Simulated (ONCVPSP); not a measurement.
**Hardness and transferability of assorted potentials**

Generated with ld1.x 7.5 (TM, RRKJ, ultrasoft, PAW), atompaw 4.2 or ONCVPSP 4.0.1. The cutoff is in Ry: for ld1.x and atompaw files where the sum of valence levels is converged to 10 mRy in a Bessel basis, for ONCV files where the hardest occupied wave has 1 mHa per electron of residual kinetic energy. The error is the largest all-electron minus pseudo excitation energy over each file’s own test configurations (ionisations up to +4, promotions, holes and added fractions of an electron), all of which were solved. The labels leave out finer settings (local radius, basis sizes, second energies), which also bear on the numbers. Spin-polarised tests are not counted. The rows are a selection from randomly drawn settings: files with unsolved tests, undetermined cutoffs or missed reference levels are left out.

A true bound ghost makes a file unfit for plane-wave use even where its test errors are small: the radial tests pick states by their node count and pass the ghost by.

| element | potential | cutoff (Ry) | largest error (meV) | bound ghosts |
| --- | --- | --- | --- | --- |
| As | ONCV, PBE, scalar-relativistic, rc 0.95/1.15/0.60 (spd), local d, core correction yes, reference 3s2 3p6 3d10 4s2 4p2.5, qcut 9.9/12.6/18.8, projectors 2/2/0 | 817 | -2.7 | none |
| Se | ONCV, PW91, scalar-relativistic, rc 1.45/1.35/1.35 (spd), local smoothed, core correction yes, reference 4s2 4p4, qcut 3.8/5.8/7.2, projectors 1/2/2 | 68 | -7.7 | p, d |
| Br | ONCV, PBE, scalar-relativistic, rc 0.90/1.10/0.75 (spd), local smoothed, core correction yes, reference 3s2 3p6 3d10 4s2 4p5, qcut 10.7/11.9/20.2, projectors 2/2/2 | 363 | -8.3 | none |
| Rh | ONCV, revPBE, scalar-relativistic, rc 1.65/1.75/1.80/1.45 (spdf), local smoothed, core correction no, reference 4s2 4p6 4d8 5s0.5, qcut 6.7/7.9/7.6/8.2, projectors 2/2/1/1 | 44 | -107 | none |
| Ce | ONCV, BLYP, scalar-relativistic, rc 2.40/2.85/4.00/1.90 (spdf), local smoothed, core correction yes, reference 4f1 5s2 5p6 5d1.5 6s1.5, qcut 4.2/3.8/4.1/10.9, projectors 2/2/2/2 | 85 | +214 | none |
| Os | ONCV, revPBE, fully relativistic, rc 1.85/1.25/1.85 (spd), local smoothed, core correction yes, reference 5s2 5p6 5d6 6s2, qcut 8.1/7.3/9.3, projectors 2/2/3 | 258 | -51 | s |
| Po | ONCV, PBE, fully relativistic, rc 1.40/1.55/1.20 (spd), local smoothed, core correction yes, reference 5s2 5p6 5d10 6s1.75 6p4.25, qcut 9.2/8.3/9, projectors 2/3/2 | 65 | -8.4 | none |

**Question.** Fill in the row for Sm: ONCV, PBE, scalar-relativistic, rc 2.15/3.05/2.60 (spd), local smoothed, core correction yes, reference 5s2 5p6 5d1 6s1.5 6p0.5, qcut 6.3/5.7/3.1, projectors 2/2/2.

**Answer.** cutoff 29 Ry, largest error +9.0 meV, bound ghosts: none.

**Question.** Fill in the row for Rh: ONCV, PBE, scalar-relativistic, rc 2.25/2.45/1.40/1.70 (spdf), local smoothed, core correction yes, reference 4d8 5s1, qcut 2.7/2.7/6.6/6.9, projectors 3/2/1/3.

**Answer.** cutoff 52 Ry, largest error -243 meV, bound ghosts: s.

**Question.** Fill in the row for As: ONCV, PBE, scalar-relativistic, rc 1.30/0.80/1.05 (spd), local smoothed, core correction yes, reference 3p6 3d10 4s2 4p2, qcut 5.6/16.6/14.4, projectors 2/2/2.

**Answer.** cutoff 187 Ry, largest error +71 meV, bound ghosts: s.

Time and hardware: 10 timed runs behind this took 2.4 to 10 s of wall time each (median 6.6 s), on one thread (processor not recorded). Launch command of the longest: `oncvpsp.x < Ce.dat > Ce.out`.
